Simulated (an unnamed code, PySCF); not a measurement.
Gas-phase reaction R1 → 2 P1, each structure at its B3LYP-D3(BJ)/def2-TZVP stationary point, reached from a drawn start (curvature not checked).
P1: H2O (SMILES O), charge 0, multiplicity 1.
R1, H4O2 (SMILES O.O) (charge 0, multiplicity 1):
| atom | x (Å) | y (Å) | z (Å) |
|---|---|---|---|
| O | -1.6530 | -0.0166 | 0.0000 |
| H | -0.6868 | 0.0770 | 0.0000 |
| H | -1.9967 | 0.8815 | 0.0000 |
| O | 1.2438 | 0.0175 | 0.0000 |
| H | 1.5462 | -0.4796 | 0.7681 |
| H | 1.5462 | -0.4796 | -0.7681 |

P less R. No zero-point or thermal terms. One arrangement of each flexible species, with no search for the lowest. No counterpoise correction.

Frozen-core correlation throughout. CBS: X⁻³ extrapolation of the correlation energy, Hartree–Fock from the larger set.

Programs: unnamed code (Gaussian orbitals); PySCF for the D3/D4 terms. All values are computed, each at the level named.

Problem. Give the reaction energy at the level HF/aug-cc-pVTZ.

Solution. 14 kJ/mol

Problem. What reaction energy does r2SCAN-D3(BJ)/def2-TZVPPD give?

Solution. 22 kJ/mol

Problem. Give the reaction energy at the level CCSD(T)/CBS(aug-cc-pVTZ, aug-cc-pVQZ).

Solution. 21 kJ/mol

The unnamed code is a program for electronic structure.
